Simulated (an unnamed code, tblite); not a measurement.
Removing an electron: trans-Cr(acnac)2 (C10H16CrN2O2). Charge 0, multiplicity 5. Geometry: PBE-D4/def2-SVP. The unnamed code, gas phase; energy differences of separate SCF runs; the oxidised species was run as a quartet alone.

Cartesian coordinates in Å:
```
Cr -0.0002 0.0007 -0.0009
O 1.5444 -0.9897 -0.6771
C 2.7881 -0.6371 -0.7043
C 3.7250 -1.6609 -1.3043
C 3.2927 0.5854 -0.2297
C 2.5060 1.6198 0.3531
C 3.1990 2.8835 0.8171
N 1.1911 1.5185 0.5038
H 4.7787 -1.3262 -1.3152
H 3.6512 -2.6104 -0.7341
H 3.4061 -1.8919 -2.3421
H 4.3740 0.7578 -0.3137
H 4.2908 2.8505 0.6470
H 3.0205 3.0474 1.9007
H 2.7906 3.7672 0.2829
H 0.7560 2.3425 0.9394
O -1.5450 0.9910 0.6750
C -2.7888 0.6385 0.7012
C -3.7261 1.6623 1.3005
C -3.2931 -0.5843 0.2269
C -2.5060 -1.6192 -0.3545
C -3.1976 -2.8859 -0.8118
N -1.1911 -1.5175 -0.5048
H -4.7805 1.3298 1.3060
H -3.4112 1.8893 2.3404
H -3.6479 2.6136 0.7338
H -4.3745 -0.7565 0.3099
H -4.2939 -2.8380 -0.6771
H -2.8167 -3.7607 -0.2435
H -2.9860 -3.0778 -1.8846
H -0.7555 -2.3416 -0.9398
```

The xTB rows come from tblite. Single mean-field runs in def2-TZVP are fitted with def2-universal-jkfit.

```csv
level,−HOMO (eV),vertical IE (eV),−LUMO (eV),HOMO–LUMO gap (eV),remarks
GFN1-xTB,–,11.78,–,–,–
GFN2-xTB,–,10.08,–,–,–
PBE-D4/def2-TZVP,3.45,6.00,2.36,1.09,spin-contaminated (⟨S²⟩ 4.01) (+1 quartet)
CAM-B3LYP-D4/def2-TZVP,6.24,6.65,0.24,6.00,spin-contaminated (⟨S²⟩ 4.04) (+1 quartet)
```

Run but left out: r2SCAN-D4/def2-TZVP, r2SCANh-D4/def2-TZVP, B3LYP-D4/def2-TZVP, PBE0-D4/def2-TZVP (charge +1 quartet: ⟨S²⟩ 4.08 to 4.18, where a pure state has 3.75).  HOMO and LUMO are the levels of the spin that leaves or enters (xTB has no such levels and no spin-polarisation term). Other spin states of the ions may lie lower, which would lower the ionisation energy or raise the affinity. Raw xTB energy differences between charge states are shifted by several eV; the methods need an empirical correction for them.

Wall-clock times with 31 atoms in the input: PBE-D4/def2-TZVP single point in the unnamed code (2 runs), 4.9 to 5.5 s each on one NVIDIA H100 GPU, with 2 threads; CAM-B3LYP-D4/def2-TZVP single point in the unnamed code (2 runs), 7.5 to 10 s each on one NVIDIA H100 GPU, with 2 threads. They ran on 2 threads of AMD EPYC 7R13, plus one NVIDIA H100 GPU. The hosts and some GPUs were shared, and the unnamed code was a development build.
